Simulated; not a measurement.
ReCp(CO)2(NHMe2) (C₉H₁₂NO₂Re). Charge 0, multiplicity 3. Geometry PBE-D4/def2-SVP; atoms count from 1.

Cartesian coordinates in Å:
```
Re -0.589 0.690 -0.487
C 0.120 0.400 2.047
C -1.252 0.088 1.735
C -1.893 1.300 1.290
C -0.884 2.325 1.244
C 0.364 1.748 1.660
H 0.863 -0.304 2.443
H -1.764 -0.861 1.943
H -2.968 1.435 1.123
H -1.041 3.370 0.950
H 1.318 2.284 1.737
C -1.339 1.893 -1.776
O -1.806 2.590 -2.600
C -1.445 -0.609 -1.562
O -2.045 -1.415 -2.185
N 1.206 -0.918 -0.375
C 1.976 -0.812 -1.628
C 0.811 -2.305 -0.076
H 1.794 -0.572 0.398
H 2.261 0.244 -1.797
H 1.337 -1.131 -2.474
H 2.891 -1.447 -1.605
H 1.685 -2.996 -0.069
H 0.310 -2.344 0.909
H 0.091 -2.652 -0.842
```

In the def2 sets Re takes a core potential; there is no spin–orbit coupling. At PBE0-D4/def2-TZVP a singlet of charge 0 lies 2.30 eV below the triplet, each at its own geometry.

Estimate the Mulliken populations from the PBE0/def2-TZVP orbitals of the program.


```csv
atom,charge (e),spin (α − β),d electrons
Re1,0.36,1.46,5.48
C2,-0.21,0.22,–
C3,-0.19,0.01,–
C4,-0.18,-0.04,–
C5,-0.19,0.10,–
C6,-0.17,0.01,–
H7,0.13,-0.01,–
H8,0.14,0.00,–
H9,0.15,0.00,–
H10,0.15,-0.01,–
H11,0.13,0.00,–
C12,0.11,0.10,–
O13,-0.18,0.11,–
C14,0.00,-0.01,–
O15,-0.22,0.02,–
N16,-0.34,0.03,–
C17,-0.28,-0.02,–
C18,-0.29,0.01,–
H19,0.23,0.02,–
H20,0.15,0.00,–
H21,0.16,0.00,–
H22,0.13,0.01,–
H23,0.13,0.00,–
H24,0.14,0.00,–
H25,0.17,0.00,–
```
Mulliken values depend strongly on the basis.

Where does the spin sit?

Summed by element: Re 1.46, C 0.35, H 0.02, O 0.13, N 0.03, of 2 unpaired in all. Largest on single atoms: Re1 1.46, C2 0.22, O13 0.11.

And the Mayer bond orders between heavy atoms (over 0.3)?

Re1–C3 0.38 (2.40 Å); Re1–C4 0.42 (2.29 Å); Re1–C5 0.30 (2.40 Å); Re1–C6 0.30 (2.58 Å); Re1–C12 1.48 (1.92 Å); Re1–C14 1.51 (1.89 Å); C2–C3 1.19 (1.44 Å); C2–C6 1.31 (1.42 Å); C3–C4 1.26 (1.44 Å); C4–C5 1.24 (1.44 Å); C5–C6 1.24 (1.44 Å); C12–O13 2.18 (1.18 Å); C14–O15 2.10 (1.18 Å); N16–C17 0.96 (1.47 Å); N16–C18 0.95 (1.47 Å).
